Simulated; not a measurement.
nido-2,3-C2B4H8 (SiH3 for H, site a on B) (C₂H₁₀B₄Si). The state is a singlet with charge 0. Geometry PBE-D4/def2-SVP; atoms count from 1.

| atom | x (Å) | y (Å) | z (Å) |
| --- | --- | --- | --- |
| B1 | 0.281 | 0.353 | 0.558 |
| B2 | 0.187 | -0.883 | -1.929 |
| B3 | 0.629 | -1.224 | -0.229 |
| B4 | -0.878 | -0.419 | -0.563 |
| C5 | -0.246 | 1.209 | -0.609 |
| C6 | -0.297 | 0.572 | -1.888 |
| Si7 | 0.130 | 0.743 | 2.523 |
| H8 | -0.838 | 2.124 | -0.441 |
| H9 | 1.398 | 1.349 | 3.076 |
| H10 | -0.163 | -0.488 | 3.343 |
| H11 | -0.982 | 1.734 | 2.764 |
| H12 | 0.034 | -1.703 | -2.800 |
| H13 | 0.876 | -2.281 | 0.293 |
| H14 | -2.015 | -0.756 | -0.353 |
| H15 | -0.929 | 1.007 | -2.680 |
| H16 | 1.437 | -0.259 | 0.291 |
| H17 | 1.377 | -1.079 | -1.354 |

Another isomer (singlet) lies 0.04 eV lower at PBE0-D4/def2-TZVP; other spin states weren't run for this one.

Q: Estimate the Mulliken populations from the PBE0/def2-TZVP orbitals of the program.

A: 
```
atom  charge (e)
  B1        0.01
  B2       -0.09
  B3       -0.28
  B4       -0.04
  C5       -0.14
  C6       -0.14
 Si7        0.00
  H8        0.14
  H9       -0.03
 H10       -0.02
 H11       -0.03
 H12        0.03
 H13        0.04
 H14        0.05
 H15        0.13
 H16        0.19
 H17        0.18
```
Mulliken values depend strongly on the basis.

Q: And the Mayer bond orders between heavy atoms (over 0.3)?

A: B1–B3 0.53 (1.80 Å); B1–B4 0.52 (1.79 Å); B1–C5 1.11 (1.54 Å); B1–Si7 0.92 (2.01 Å); B2–B3 0.57 (1.79 Å); B2–B4 0.49 (1.79 Å); B2–C6 1.09 (1.53 Å); B3–B4 0.65 (1.74 Å); B4–C5 0.53 (1.75 Å); B4–C6 0.53 (1.75 Å); C5–C6 1.24 (1.43 Å).
